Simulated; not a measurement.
Values are calculated unless marked as measured or tabulated.
Numerical settings for the mendelevium ion Md3+, [Rn] 5f12. Code: a radial shooting solver on a logarithmic mesh with Libxc functionals. Model: Dirac Kohn-Sham, PBEsol, spin-unpolarised, spherical densities, point nucleus; open shells fill j = l - 1/2 first. The defaults (mesh step 0.008 in ln r, mesh end at 40 bohr or more with all orbitals vanishing there, Anderson mixing 0.5 over 9 steps, residual threshold near 1e-9 with the energy settled to 1e-9 hartree or 1e-11 of itself, here a cap of 91 iterations) give E = -35847.993 hartree and 5f7/2 at -34.355 eV in 15 iterations. Run on one thread of a shared host, so times are rough (Intel(R) Xeon(R) Platinum 8488C): 0.29 s of CPU time, 0.29 s wall, 15 iterations on 2546 mesh points. Changes against that run (0 stands for a change within the tolerance of the run):

mesh step in ln r 0.005: iterations 15; converged yes; E (mhartree) 0; e(5f7/2) (meV) 0; CPU (s) 0.51
mesh step in ln r 0.12: iterations 4; converged no; E (mhartree) diverged; CPU (s) 0.02
mesh step in ln r 0.02: iterations 15; converged yes; E (mhartree) +0.00302; e(5f7/2) (meV) 0; CPU (s) 0.15
mesh end (bohr) 400: iterations 15; converged yes; E (mhartree) 0; e(5f7/2) (meV) 0; CPU (s) 0.33
mesh end (bohr) 3: iterations 15; converged yes; E (mhartree) +454; e(5f7/2) (meV) +4.67e+03; CPU (s) 0.31
residual threshold 0.1: iterations 9; converged yes; E (mhartree) +0.00977; e(5f7/2) (meV) -50.6; CPU (s) 0.28
residual threshold 1e-05: iterations 13; converged yes; E (mhartree) 0; e(5f7/2) (meV) -0.0549; CPU (s) 0.34
mixing 0.2: iterations 19; converged yes; E (mhartree) 0; e(5f7/2) (meV) 0; CPU (s) 0.45
linear mixing, mixing 0.8: iterations 91; converged no; E (mhartree) +2.31e+04; e(5f7/2) (meV) -1.27e+05; CPU (s) 3.7
linear mixing, mixing 0.2: iterations 89; converged yes; E (mhartree) 0; e(5f7/2) (meV) 0; CPU (s) 1.6
mixing history 20: iterations 22; converged yes; E (mhartree) 0; e(5f7/2) (meV) 0; CPU (s) 0.51
iteration cap 3: iterations 3; converged no; E (mhartree) +347; e(5f7/2) (meV) +1.76e+03; CPU (s) 0.12

Settings that end as converged yet miss the energy by more than 1 mhartree: mesh end (bohr) 3 (+0.454 hartree). A mesh that ends early acts as a hard wall.
